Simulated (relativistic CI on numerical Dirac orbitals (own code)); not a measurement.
**Electric-dipole transitions in Og LXXXIX**

Calculated at this level of theory: Dirac-Coulomb-Breit CI, KLI orbitals optimised for each configuration, a model potential for QED, unscaled Slater integrals (own radial code, finite nucleus).

Configuration list (outside the closed core [Ar]): 3d10 4s2, 3d10 4s 4p, 3d10 4p2, 3d10 4s 4d, 3d10 4s 4f, 3d10 4d2, 3d10 4f2, 3d10 4p 4d, 3d10 4p 4f, 3d10 4d 4f, 3d10 4s 5s, 3d10 4s 5p, 3d10 4s 5d, 3d10 4s 5f, 3d10 4s 5g, 3d9 4s2 4p, 3d10 4s 6s, 3d10 4s 6p, 3d10 4s 6d, 3d10 4s 6f, 3d9 4s2 4d, 3d10 4s 7s, 3d9 4s2 4f, 3d9 4s2 5s, 3d9 4s2 5p, 3d9 4s2 5d. Double excitations out of closed p, d and f shells are left out; levels of such configurations are missing from the list, as are those of other unlisted configurations, and high levels can miss mixing partners. These lack a partner that the ground configuration has and come out too high: 3d9 4s2 4p, 3d9 4s2 4d, 3d9 4s2 4f, 3d9 4s2 5s, 3d9 4s2 5p.

```
λ vac (nm)                  Lower                   Upper   A (s⁻¹)        gf  Branching (%)
   0.17143      3d10 4s2 1S_0 [1]  3d9 4s2 4f 1P°_1 [164]  3.09e+15  4.08e+00           99.6
   0.18457      3d10 4s2 1S_0 [1]  3d9 4s2 4f 1P°_1 [154]  2.90e+15  4.45e+00           99.6
   0.37710   3d10 4s 4p 3P°_2 [5]    3d10 4s 5d 3D_3 [83]  8.08e+13  1.21e+00           89.9
   0.39904    3d10 4s 4d 3D_1 [9]   3d10 4s 5f 3F°_2 [93]  1.38e+14  1.64e+00           82.5
   0.40037   3d10 4s 4d 3D_2 [10]   3d10 4s 5f 3F°_3 [94]  1.50e+14  2.52e+00           88.0
   0.42432   3d10 4s 4d 3D_3 [12]  3d10 4s 5f 3F°_4 [101]  1.70e+14  4.13e+00           99.1
   0.42645   3d10 4s 4d 1D_2 [13]  3d10 4s 5f 1F°_3 [102]  1.61e+14  3.07e+00           94.0
   0.46204  3d10 4s 4f 3F°_2 [17]   3d10 4s 5g 3G_3 [103]  2.79e+14  6.26e+00           91.5
   0.46237  3d10 4s 4f 3F°_3 [18]   3d10 4s 5g 3G_4 [104]  2.93e+14  8.45e+00           95.0
   0.47149  3d10 4s 4f 3F°_4 [19]   3d10 4s 5g 3G_5 [105]  2.99e+14  1.10e+01           99.6
   0.47257  3d10 4s 4f 1F°_3 [20]   3d10 4s 5g 1G_4 [106]  2.87e+14  8.65e+00           96.2
   0.54506   3d10 4s 4p 3P°_2 [5]    3d10 4s 5s 3S_1 [37]  1.07e+14  1.42e+00           65.1
   0.74131  3d10 4p 4d 3F°_2 [11]      3d10 4d2 3F_2 [35]  5.78e+13  2.38e+00           50.4
   0.74302   3d10 4s 4p 3P°_0 [2]     3d10 4s 4d 3D_1 [9]  3.92e+13  9.72e-01           66.6
   0.74574      3d10 4p2 3P_1 [7]   3d10 4p 4d 3P°_1 [29]  4.76e+13  1.19e+00           44.4
   0.74576   3d10 4s 4p 3P°_1 [3]    3d10 4s 4d 3D_2 [10]  7.68e+13  3.20e+00           99.9
   0.74657      3d10 4p2 1D_2 [8]   3d10 4p 4d 3F°_3 [30]  3.85e+13  2.25e+00           36.0
   0.74709      3d10 4p2 3P_0 [4]   3d10 4p 4d 3D°_1 [14]  7.70e+13  1.93e+00           99.5
   0.74964      3d10 4p2 3P_1 [7]   3d10 4p 4d 3D°_2 [27]  2.87e+13  1.21e+00           26.6
   0.74970   3d10 4p 4f 3G_4 [24]   3d10 4d 4f 3H°_5 [62]  5.41e+13  5.01e+00           98.6
   0.74999   3d10 4p 4f 3D_3 [23]   3d10 4d 4f 3F°_3 [61]  4.28e+13  2.53e+00           73.1
   0.75071      3d10 4p2 1D_2 [8]   3d10 4p 4d 3D°_2 [27]  3.81e+13  1.61e+00           35.3
   0.75416   3d10 4p 4f 3G_3 [21]   3d10 4d 4f 3H°_4 [56]  5.59e+13  4.29e+00           99.6
   0.75655  3d10 4p 4d 3F°_3 [16]      3d10 4d2 1G_4 [41]  3.21e+13  2.48e+00           61.0
   0.75714  3d10 4p 4d 3D°_1 [14]      3d10 4d2 3F_2 [35]  5.67e+13  2.44e+00           49.4
   0.78425  3d10 4s 4f 3F°_3 [18]      3d10 4d2 1G_4 [48]  2.53e+13  2.10e+00           45.6
   0.78457   3d10 4s 4d 3D_3 [12]   3d10 4p 4d 3D°_3 [33]  2.81e+13  1.81e+00           51.0
   0.78552   3d10 4s 4p 3P°_2 [5]      3d10 4p2 3P_2 [25]  5.04e+13  2.33e+00           50.0
   0.78623   3d10 4s 4p 3P°_0 [2]       3d10 4p2 3P_1 [7]  3.40e+13  9.45e-01           66.4
   0.79036      3d10 4s2 1S_0 [1]    3d10 4s 4p 1P°_1 [6]  6.74e+13  1.89e+00           99.9
   0.79158  3d10 4s 4f 1F°_3 [20]    3d10 4p 4f 1D_2 [52]  5.04e+13  2.37e+00           96.4
   0.79362   3d10 4s 4p 3P°_1 [3]       3d10 4p2 1D_2 [8]  3.15e+13  1.49e+00           99.6
   0.79365  3d10 4s 4f 3F°_4 [19]    3d10 4p 4f 3F_4 [51]  2.76e+13  2.34e+00           56.9
   0.79453   3d10 4s 4d 3D_2 [10]   3d10 4p 4d 3F°_3 [30]  6.79e+13  4.50e+00           63.5
   0.79520  3d10 4s 4f 3F°_4 [19]    3d10 4p 4f 3G_5 [49]  4.70e+13  4.90e+00           98.0
   0.79972  3d10 4s 4f 1F°_3 [20]    3d10 4p 4f 3D_3 [50]  3.68e+13  2.47e+00           71.7
   0.80062   3d10 4s 4d 3D_3 [12]   3d10 4p 4d 3F°_4 [31]  4.95e+13  4.28e+00           99.8
   0.80062   3d10 4s 4p 1P°_1 [6]      3d10 4p2 3P_2 [25]  5.04e+13  2.42e+00           49.9
   0.80258   3d10 4s 4d 1D_2 [13]   3d10 4p 4d 1D°_2 [32]  3.88e+13  1.87e+00           74.0
    2.2129  3d10 4p 4d 3F°_3 [30]      3d10 4d2 1G_4 [48]  5.36e+12  3.54e+00            9.7
    2.2470     3d10 4p2 3P_2 [25]   3d10 4p 4d 3D°_3 [33]  5.18e+12  2.74e+00            9.4
    2.2548   3d10 4s 4p 3P°_2 [5]    3d10 4s 4d 3D_3 [12]  3.09e+12  1.65e+00          100.0
    2.2897      3d10 4p2 1D_2 [8]   3d10 4p 4d 3F°_3 [16]  2.64e+12  1.45e+00           93.6
    2.3139   3d10 4s 4p 1P°_1 [6]    3d10 4s 4d 1D_2 [13]  2.76e+12  1.11e+00           65.8
    2.3551  3d10 4p 4d 3D°_3 [33]      3d10 4d2 3F_4 [53]  4.80e+12  3.59e+00           68.3
```

Terms are leading LS components. Brackets give the number of a level in order of energy, since labels repeat. The list gives strong lines, with weight on those to low levels, without lines whose two gauges differ by over a factor of 2.5, among the lowest 194 of 202 levels, so that lines to higher ones, which can be the strongest, are missing. Levels whose partners in the same complex of configurations lie outside the list can be far off, and so can their lines. Rates are taken at the computed energies, electric ones in the length gauge.

At this charge energies of transitions that change n are usually good to better than 1 %, and those within a shell (Δn = 0) to a few per cent.

Task: From the table, what is the radiative lifetime of 3d10 4d2 3F_2?

Result: The listed rates from this level add up to about 1.15e+14 s⁻¹, 100 % of its decay; with all channels τ = 8.71e-15 s.

LS names give the leading component of a level, which can be under half, so a name can repeat, a term be missing and a line seem to break the LS rules.

Cost: the calculation behind this took 2.3 s on one thread of Intel Xeon 6975P-C (Granite Rapids). The host was shared with other jobs, which can slow a run.
